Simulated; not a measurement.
Bh2+, 105 electrons, occupied as [Rn] 5f14 6d4 7s1.

Calculated with a radial shooting solver on a logarithmic mesh with Libxc functionals: scalar-relativistic Kohn-Sham, BLYP, spin-polarised, spherical densities, finite nucleus; open shells are filled with parallel spins first (spin-orbit coupling, left out, can overturn this in heavy ions); Fermi nuclear charge, rms radius 5.97 fm (estimated from 0.836 A^(1/3) + 0.57 fm).

Energy parts (hartree):
| part | energy |
|---|---|
| total | -41480.4558 |
| kinetic | 52905.2724 |
| electron-nucleus | -108689.8114 |
| Hartree | 14930.2930 |
| exchange-correlation | -626.2098 |

Orbitals (lengths in bohr, moments of r in powers of bohr; <r^-3> diverges for s and p1/2):
1s up: occ. 1; eigenvalue (hartree) -6243.517; <r^4> 8.307e-08
1s down: occ. 1; eigenvalue (hartree) -6243.517; <r^4> 8.307e-08
2s up: occ. 1; eigenvalue (hartree) -1243.526; <r^4> 0.00001044
2s down: occ. 1; eigenvalue (hartree) -1243.521; <r^4> 0.00001044
2p up: occ. 3; eigenvalue (hartree) -964.0101; <r^-3> 93260; <r^4> 0.00001160
2p down: occ. 3; eigenvalue (hartree) -964.0063; <r^-3> 93260; <r^4> 0.00001160
3s up: occ. 1; eigenvalue (hartree) -329.2297; <r^4> 0.0003689
3s down: occ. 1; eigenvalue (hartree) -329.2281; <r^4> 0.0003689
3p up: occ. 3; eigenvalue (hartree) -254.0912; <r^-3> 24060; <r^4> 0.0005118
3p down: occ. 3; eigenvalue (hartree) -254.0896; <r^-3> 24060; <r^4> 0.0005118
3d up: occ. 5; eigenvalue (hartree) -203.8590; <r^-3> 2257; <r^4> 0.0004074
3d down: occ. 5; eigenvalue (hartree) -203.8562; <r^-3> 2257; <r^4> 0.0004074
4s up: occ. 1; eigenvalue (hartree) -91.82444; <r^4> 0.006970
4s down: occ. 1; eigenvalue (hartree) -91.82089; <r^4> 0.006970
4p up: occ. 3; eigenvalue (hartree) -67.45681; <r^-3> 6833; <r^4> 0.01077
4p down: occ. 3; eigenvalue (hartree) -67.45353; <r^-3> 6833; <r^4> 0.01076
4d up: occ. 5; eigenvalue (hartree) -48.31990; <r^-3> 600.5; <r^4> 0.01312
4d down: occ. 5; eigenvalue (hartree) -48.31602; <r^-3> 600.5; <r^4> 0.01312
4f up: occ. 7; eigenvalue (hartree) -29.87050; <r^-3> 140.4; <r^4> 0.01240
4f down: occ. 7; eigenvalue (hartree) -29.86682; <r^-3> 140.4; <r^4> 0.01239
5s up: occ. 1; eigenvalue (hartree) -23.01893; <r^4> 0.1055
5s down: occ. 1; eigenvalue (hartree) -23.01057; <r^4> 0.1055
5p up: occ. 3; eigenvalue (hartree) -15.02653; <r^-3> 1875; <r^4> 0.1871
5p down: occ. 3; eigenvalue (hartree) -15.01908; <r^-3> 1874; <r^4> 0.1871
5d up: occ. 5; eigenvalue (hartree) -8.23047; <r^-3> 142.2; <r^4> 0.3381
5d down: occ. 5; eigenvalue (hartree) -8.22279; <r^-3> 142.2; <r^4> 0.3368
6s up: occ. 1; eigenvalue (hartree) -4.27333; <r^4> 2.179
6s down: occ. 1; eigenvalue (hartree) -4.23743; <r^4> 2.127
6p up: occ. 3; eigenvalue (hartree) -2.30589; <r^-3> 320.9; <r^4> 5.785
6p down: occ. 3; eigenvalue (hartree) -2.23858; <r^-3> 330.3; <r^4> 5.598
5f up: occ. 7; eigenvalue (hartree) -2.01044; <r^-3> 21.46; <r^4> 1.215
5f down: occ. 7; eigenvalue (hartree) -1.99200; <r^-3> 21.67; <r^4> 1.161
7s up: occ. 1; eigenvalue (hartree) -0.86742; <r^4> 75.14
6d up: occ. 4; eigenvalue (hartree) -0.82394; <r^-3> 12.61; <r^4> 32.00
7s down: occ. 0; eigenvalue (hartree) -0.78589; <r^4> 84.97
6d down: occ. 0; eigenvalue (hartree) -0.73190; <r^-3> 12.69; <r^4> 35.25

The highest occupied level is 6d up at -22.420 eV. For comparison, the ionisation energy in NIST's Atomic Spectra Database is 26.7 eV (semi-empirical). In exact Kohn-Sham theory the highest level is minus the ionisation energy, but local and semilocal functionals leave it too shallow, through self-interaction and a potential that decays too fast; potentials with the right tail come closer.

The run behind this took 0.39 s on one thread (processor not recorded).
